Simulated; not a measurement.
Rf13+, configuration [Hg] 5f(5/2: 6, 7/2: 4) 6p(1/2: 1, 3/2: 0) (not the ground configuration).

Method: Dirac Kohn-Sham, PBE, spin-unpolarised, spherical densities, finite nucleus; Fermi nuclear charge, rms radius 5.95 fm (estimated from 0.836 A^(1/3) + 0.57 fm); computed with a radial shooting solver on a logarithmic mesh with Libxc functionals.

Energy parts (eV):
| part | energy |
|---|---|
| total | -1052066.40 |
| kinetic | 1396085.55 |
| electron-nucleus | -2794691.19 |
| Hartree | 362770.52 |
| exchange-correlation | -16231.27 |

Orbitals (lengths in bohr, moments of r in powers of bohr; <r^-3> diverges for s and p1/2; r(max) is where P^2 peaks; r(90%) holds 90 % of the orbital's charge):
orbital,occ.,eigenvalue (eV),<r^-3>,r(max),r(90%),<r^4>
1s1/2,2,-157359.5,-,0.006357,0.0212,9.894e-08
2s1/2,2,-31062.45,-,0.03978,0.0741,0.00001250
2p1/2,2,-30153.30,-,0.02712,0.0632,6.792e-06
2p3/2,4,-22961.50,55710,0.03777,0.0792,0.00001646
3s1/2,2,-8311.128,-,0.1133,0.180,0.0004450
3p1/2,2,-7879.646,-,0.1039,0.172,0.0003663
3p3/2,4,-6170.425,14610,0.1247,0.202,0.0006944
3d3/2,4,-5493.535,2631,0.09487,0.179,0.0004253
3d5/2,6,-5176.019,1864,0.1002,0.187,0.0005049
4s1/2,2,-2434.944,-,0.2510,0.374,0.008526
4p1/2,2,-2230.154,-,0.2457,0.374,0.008376
4p3/2,4,-1757.616,4127,0.2844,0.429,0.01465
4d3/2,4,-1436.129,716.7,0.2707,0.429,0.01433
4d5/2,6,-1354.309,491.5,0.2811,0.444,0.01653
4f5/2,6,-931.0078,130.0,0.2327,0.432,0.01458
4f7/2,8,-907.7317,119.4,0.2372,0.439,0.01559
5s1/2,2,-752.0241,-,0.5058,0.738,0.1313
5p1/2,2,-664.6564,-,0.5136,0.761,0.1475
5p3/2,4,-536.3712,1118,0.5885,0.873,0.2553
5d3/2,4,-407.6796,172.3,0.6157,0.951,0.3540
5d5/2,6,-388.3891,116.4,0.6378,0.985,0.4081
6s1/2,2,-285.2368,-,1.003,1.45,1.972
6p1/2,1,-253.3094,-,1.053,1.54,2.482
5f5/2,6,-238.9993,22.11,0.7084,1.20,0.8861
5f7/2,4,-235.1581,20.13,0.7206,1.22,0.9449
6p3/2,0,-221.2620,284.8,1.200,1.73,4.011

The highest occupied level is 5f7/2 at -235.16 eV. Summed over all electrons, <r^2> = 22.84 bohr^2, which gives a Langevin (diamagnetic) susceptibility term of -18.1 x 10^-6 cm^3/mol.

The calculation behind this took 0.25 s (wall time) on one thread (processor not recorded).
